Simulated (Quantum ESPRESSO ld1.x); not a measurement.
Species: Cm0.5+. Configuration: [Rn] 5f(up 3.5, down 3.5) 6d(up 0.5, down 0.5) 7s(up 0.75, down 0.75) (fractional occupations, a model configuration).

Calculated with ld1.x of Quantum ESPRESSO 7.5: scalar-relativistic Kohn-Sham, LDA (Slater exchange, VWN5 correlation), spin-polarised, spherical densities, point nucleus.

Energy parts (hartree):
| part | energy |
|---|---|
| total | -31210.306 |
| kinetic | 37483.957 |
| electron-nucleus | -79719.823 |
| Hartree | 11520.407 |
| exchange-correlation | -494.847 |

Orbitals (lengths in bohr, moments of r in powers of bohr; <r^-3> diverges for s and p1/2; r(max) is where P^2 peaks):
orbital  occ.  eigenvalue (hartree)   <1/r>      <r>    r(max)  <r^-3>
1s          2              -4736.78   133.3  0.01278  0.007493       -
2s          2              -900.598   31.40  0.05366   0.04514       -
2p          6              -735.842   25.51  0.05066   0.03910   57070
3s          2              -230.664   11.52   0.1386    0.1282       -
3p          6              -185.443   9.875   0.1439    0.1321   14080
3d         10              -148.952   9.116   0.1312    0.1082    1501
4s          2              -60.3904   5.039   0.2988    0.2847       -
4p          6              -45.6570   4.374   0.3240    0.3067    3788
4d         10              -31.7923   3.951   0.3353    0.3093   371.3
4f         14              -17.4102   3.613   0.3276    0.2660   84.54
5s          2              -13.8753   2.311   0.6123    0.5843       -
5p          6              -9.20674   1.977   0.6921    0.6520   948.5
5d         10              -4.56198   1.653   0.8044    0.7313   77.13
6s          2              -2.18284  0.9874    1.342     1.229       -
6p          6              -1.07357  0.7701    1.681     1.482   149.4
5f          7              -0.36856   1.091    1.229    0.9183   8.551
7s        1.5              -0.27021  0.3432    3.639     3.151       -
6d          1              -0.18415  0.4356    2.962     2.227   4.512

The highest occupied level is 6d at -5.011 eV. Summed over all electrons, <r^2> = 84.78 bohr^2, which gives a Langevin (diamagnetic) susceptibility term of -67.1 x 10^-6 cm^3/mol. The density falls to 0.001 e/bohr^3 at r = 4.92 bohr.

Cost: the calculation behind this took 1.9 s of wall time on one thread (processor not recorded).
